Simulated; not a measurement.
Series CXY, Y = fluoro, computed as singlets and as triplets. All species are isolated molecules in the gas phase. One relaxed conformer stands for each flexible species; it need not be the lowest. Strings in code marks are SMILES.

Quantity: adiabatic spin-state energy, in kJ/mol. The DFT solution of `[CH]F` is unstable or spin-contaminated; the geometry comes from it. HF references are unrestricted for open shells and restricted for singlets. The restricted reference of `F[C]F`, `F[C]Cl` and `[CH]F` is unstable towards unrestricted orbitals.

Level 1: frozen-core CCSDTQ/6-31g // PBE0-D3(BJ)/def2-TZVP
Level 2: BLYP/cc-pVTZ // PBE0-D3(BJ)/def2-TZVP
Level 3: PBE/cc-pVTZ // PBE0-D3(BJ)/def2-TZVP
Level 4: PBE0/cc-pVTZ // PBE0-D3(BJ)/def2-TZVP

| species | level 2 | level 3 | level 4 |
|---|---|---|---|
| `F[C]F`: multiplicity 3 minus multiplicity 1 | 227.1 | 216.3 | 204.7 |
| `[CH]F`: multiplicity 3 minus multiplicity 1 | 55.6 | 39.77 | 29.57 |
| `F[C]Cl`: multiplicity 3 minus multiplicity 1 | 149.9 | 139.1 | 121.8 |

### Question
What does level 1 give for each?

### Answer

- `F[C]F`: multiplicity 3 minus multiplicity 1: 173.6
- `[CH]F`: multiplicity 3 minus multiplicity 1: 14.45
- `F[C]Cl`: multiplicity 3 minus multiplicity 1: 110.3

Level 1 treats correlation to high order, but 6-31g has no polarization functions. Singlet carbenes need these more than triplets do, so this basis makes the gaps too small. The differences from levels 2 to 4 therefore mix basis and method, and don't measure the functionals' errors.
